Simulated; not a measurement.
Cu(tn)(CN)2 (C5H10CuN4), relaxed as a doublet with UKS PBE-D4/def2-SVP, starting from the GFN2-xTB geometry. Force threshold 0.03 eV/Å.

Start:

```xyz
20

Cu    0.5901    1.2072   -1.1112
N    -0.2863    1.1113    0.9613
C    -0.0306   -0.0782    1.7716
C    -0.7444   -1.3063    1.2133
C    -0.2107   -1.7547   -0.1446
N    -0.4903   -0.7694   -1.1875
H     0.1362    1.9271    1.4014
H    -1.2873    1.2850    0.8948
H     1.0490   -0.2505    1.7799
H    -0.3573    0.0731    2.8109
H    -0.6208   -2.1277    1.9205
H    -1.8152   -1.0971    1.1310
H    -0.6570   -2.7294   -0.3907
H     0.8734   -1.8850   -0.0904
H    -1.4904   -0.5878   -1.2432
H    -0.1941   -1.1307   -2.0928
C     1.1360    0.8275   -2.8904
N     1.4112    0.5018   -3.9575
C     1.3015    2.8910   -0.5934
N     1.6870    3.8928   -0.1831
```

| step | energy (eV) | largest force component (eV/Å) | SCF passes |
| --- | --- | --- | --- |
| 1 | -55913.2755 | 3.531 | 26 |
| 2 | -55913.5021 | 0.562 | 25 |
| 3 | -55913.5364 | 0.537 | 25 |
| 4 | -55913.5461 | 0.114 | 26 |
| 5 | -55913.5504 | 0.100 | 25 |
| 6 | -55913.5523 | 0.066 | 24 |
| 7 | -55913.5532 | 0.109 | 24 |
| 8 | -55913.5538 | 0.120 | 24 |
| 9 | -55913.5551 | 0.073 | 23 |
| 10 | -55913.5601 | 0.215 | 27 |
| 11 | -55913.5639 | 0.201 | 29 |
| 12 | -55913.5682 | 0.193 | 24 |
| 13 | -55913.5733 | 0.365 | 25 |
| 14 | -55913.5760 | 0.151 | 24 |
| 15 | -55913.5779 | 0.070 | 24 |
| 16 | -55913.5786 | 0.062 | 25 |
| 17 (rejected) | -55913.5785 | 0.086 | 25 |
| 18 | -55913.5788 | 0.019 | 25 |

Force components are those of the run's own axes.

End:

```xyz
20

Cu    0.485    1.143   -0.996
N    -0.014    1.103    1.060
C     0.109   -0.175    1.783
C    -0.750   -1.280    1.165
C    -0.358   -1.710   -0.250
N    -0.616   -0.661   -1.253
H     0.605    1.831    1.446
H    -0.965    1.492    1.140
H     1.178   -0.474    1.755
H    -0.162   -0.059    2.857
H    -0.687   -2.170    1.825
H    -1.822   -0.977    1.182
H    -0.894   -2.652   -0.507
H     0.728   -1.941   -0.290
H    -1.627   -0.482   -1.348
H    -0.269   -0.944   -2.182
C     1.498    0.624   -2.565
N     1.945    0.098   -3.522
C     0.741    3.055   -0.815
N     0.873    4.179   -0.483
```

By distances, no bond broke or formed. The bond that changes most is Cu1–N2, from 2.25 to 2.12 Å (atoms count from 1).

No frequencies were taken in this run, so the end may be a saddle point.

It took 40 s on 2 threads of AMD EPYC 7R13 on a shared host and a share (18 GiB) of an NVIDIA H100 80GB HBM3, peak host memory 0.87 GiB.
